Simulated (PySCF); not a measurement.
# Static response to an electric field

Species: fac-Mo(C2H4)3(CO)3, C9H12MoO3 (singlet state).
Cartesian coordinates in Å at the PBE0-D3(BJ)/def2-SVP level; atoms count from 1:
```
atom  x, y, z in Å
Mo1   -0.2914   -0.3049   -0.2954
C2     0.2776   -0.3949    2.0290
C3    -1.0951   -0.5194    2.0048
H4     0.9042   -1.2816    2.1521
H5     0.7426    0.5624    2.2746
H6    -1.7446    0.3338    2.2125
H7    -1.5697   -1.5003    2.0897
C8    -0.2427   -0.4378   -2.2753
O9    -0.2341   -0.5486   -3.4204
C10    2.0152    0.3207   -0.4316
C11    2.0283   -1.0572   -0.4759
H12    2.1208    0.8975   -1.3539
H13    2.2508    0.8479    0.4958
H14    2.2583   -1.6491    0.4128
H15    2.1244   -1.5878   -1.4267
C16   -2.2724   -0.3143   -0.4237
O17   -3.4173   -0.3429   -0.5345
C18   -0.4796    2.0151    0.2649
C19   -0.5486    1.9838   -1.1118
H20   -1.3927    2.1122    0.8575
H21    0.4505    2.2955    0.7647
H22    0.3237    2.2200   -1.7253
H23   -1.5101    2.0382   -1.6287
C24   -0.3660   -2.2885   -0.2470
O25   -0.4422   -3.4362   -0.2374
```

Level: B3LYP/def2-SVPD (PySCF), static field, nuclei fixed, core orbitals frozen in the response. The polarisability tensor in these axes (au):

```
x   169.89  -1.13  -1.09
y    -1.13 169.74  -1.10
z    -1.09  -1.10 169.82
```

Question: Give the principal values, the mean and the anisotropy Δα = √{½[(α1 − α2)² + (α2 − α3)² + (α1 − α3)²]}.

Answer: Principal values 167.61, 170.89 and 170.97 au; mean 169.82 au = 25.16 Å³ = 28.00 × 10⁻⁴⁰ C²·m²/J; Δα = 3.32 au (2 % of the mean).

Question: What is the dipole moment, and where does it point?

Answer: (2.07, 2.18, 2.13) D, 3.68 D in size, pointing from the negative to the positive side. Measured along this direction, the outermost atoms are O9, O17 and O25 at the negative end and H5, H21 and H13 at the positive end.

Question: In a dilute gas of rigid molecules at 250 K, how does the orientational term μ²/3kT compare with the electronic polarisability?

Answer: In Gaussian units μ²/3kT = 131.05 Å³ against 25.16 Å³, a ratio of 5.21; the Debye molar polarisation (4π/3)N_A(α + μ²/3kT) is 394.1 cm³/mol, leaving out the vibrational part.

Question: Form Σ f/ω² (atomic units) for the 10 lowest TDDFT singlets, given as eV and f, and set it beside the mean polarisability, which is this sum over all singlets: 3.61, 0.0015; 3.62, 0.0014; 3.64, 0.0051; 3.77, 0.0022; 3.78, 0.0019; 3.83, 0.0001; 4.25, 0.0955; 4.26, 0.0861; 4.26, 0.0855; 4.86, 0.0070.

Answer: They add up to 11.83 au, 7.0 % of the 169.82 au; the largest single term is 3.92 au, from the state at 4.25 eV. Terms in order: 0.09, 0.08, 0.29, 0.12, 0.10, 0.01, 3.92, 3.52, 3.49, 0.22 au. Higher excitations give the rest. The strengths listed sum to 0.286.

Question: Molar refractivity from α?

Answer: Lorentz–Lorenz: R = (4π/3)N_A α = 2.5225 cm³/(mol·Å³) × 25.16 Å³ = 63.5 cm³/mol, in the limit of long wavelengths.

Geometry: PBE0-D3(BJ)/def2-SVP; no solvent, vibrations or thermal averaging. Atoms past krypton carry effective core potentials; spin–orbit coupling is left out.

Timing: the TDDFT B3LYP/def2-SVPD run behind this (25 atoms in its input) took 2.1 min on 2 threads of Intel Xeon 6975P-C, with a peak memory of 2.8 GiB. The host was shared with other jobs, which can slow a run.
